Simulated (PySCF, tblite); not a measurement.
Isomers of C8H8N (doublet state), one GFN2-xTB conformer each. Single-point energies are computed at B3LYP/pcH-1 (PySCF, gas phase, no added dispersion term), electronic only. GFN2-xTB treats the open shell by occupation alone, and not every SCF solution was tested for stability.

Question: Rank them by B3LYP/pcH-1 energy, lowest first (kcal/mol).
A. `[H]/[N:1]=[C:2]\[CH2:3][C:4]1=[CH:5][C@@H:6]2[C@@H:7]3[C@H:8]1[C@H:9]23` (doublet state) with N1–C2–C3–C4 7°, C2–C3–C4–C5 100°
B. `[CH2:1][C@@H:2]1[CH:3]=[CH:4][C:5]([CH2:6][C:7]#[N:8])=[CH:9]1` (doublet state) with H–C1–C2–C3 -92° and 75°, C4–C5–C6–C7 67°

Answer: B (0.0), A (57.2).

As drawn, the higher has a three-membered ring and an N–H bond, which the lower lacks. GFN2-xTB itself gives, in the same order: 0.0, 24.5. Both levels put the same isomer lowest.

Q: What happens when harmonic zero-point energies from GFN2-xTB frequencies are added?

A: 
```tsv
SMILES	ZPE (kcal/mol)	electronic (kcal/mol)	with ZPE (kcal/mol)
[CH2][C@@H]1C=CC(CC#N)=C1	81.3	0.0	0.0
[H]/N=[C]\CC1=C[C@@H]2[C@@H]3[C@H]1[C@H]23	82.4	57.2	58.3
```

The zero-point energies span 1.1 kcal/mol. The order is unchanged.

Wall times with 17 atoms in the input: PySCF (2 runs), 3.3 to 3.8 min each. They ran on one thread of Intel Xeon at 2.5 GHz. The times give a sense of scale. The hosts were shared with other jobs, which can slow a run.
